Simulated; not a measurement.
Results of a calculation; reference values are marked as such.
Task: The mean radii <r> (bohr) of the occupied orbitals of an atom or ion are listed with their occupations. Level of theory: non-relativistic Kohn-Sham, r2SCAN, spin-polarised, spherical densities, point nucleus; meta-GGA in the generalised Kohn-Sham scheme (a radial shooting solver on a logarithmic mesh with Libxc functionals).

| orbital | occ. | <r> |
|---|---|---|
| 1s up | 1 | 0.01325 |
| 1s down | 1 | 0.01325 |
| 2s down | 1 | 0.05501 |
| 2s up | 1 | 0.05501 |
| 2p up | 3 | 0.04629 |
| 2p down | 3 | 0.04629 |
| 3s up | 1 | 0.1347 |
| 3s down | 1 | 0.1347 |
| 3p up | 3 | 0.1272 |
| 3p down | 3 | 0.1272 |
| 3d up | 5 | 0.1093 |
| 3d down | 5 | 0.1093 |
| 4s up | 1 | 0.2769 |
| 4s down | 1 | 0.2769 |
| 4p up | 3 | 0.2737 |
| 4p down | 3 | 0.2737 |
| 4d up | 5 | 0.2647 |
| 4d down | 5 | 0.2647 |
| 4f up | 7 | 0.2431 |
| 4f down | 7 | 0.2431 |
| 5s up | 1 | 0.5389 |
| 5s down | 1 | 0.5389 |
| 5p up | 3 | 0.5505 |
| 5p down | 3 | 0.5505 |
| 5d up | 5 | 0.5778 |
| 5d down | 5 | 0.5778 |
| 5f up | 7 | 0.6463 |
| 5f down | 7 | 0.6462 |
| 6s up | 1 | 1.115 |
| 6s down | 1 | 1.115 |
| 6p up | 3 | 1.199 |
| 6p down | 3 | 1.199 |
| 6d up | 5 | 1.490 |
| 6d down | 5 | 1.480 |
| 7s up | 1 | 2.947 |
| 7s down | 1 | 2.880 |
| 7p up | 2 | 3.621 |

Name the element and its charge.

Result: Z = 114, flerovium, charge 0: Fl in [Rn] 5f14 6d10 7s2 7p(up 2, down 0). The 1s radius gives Z: for a bare nucleus <r> = 1.5/Z, 0.01316 bohr for Z = 114, and screening makes it slightly larger (0.01325 here). The occupations add up to 114, and the charge is Z minus that.

The run behind this needed 0.34 s of wall time on one thread (processor not recorded).
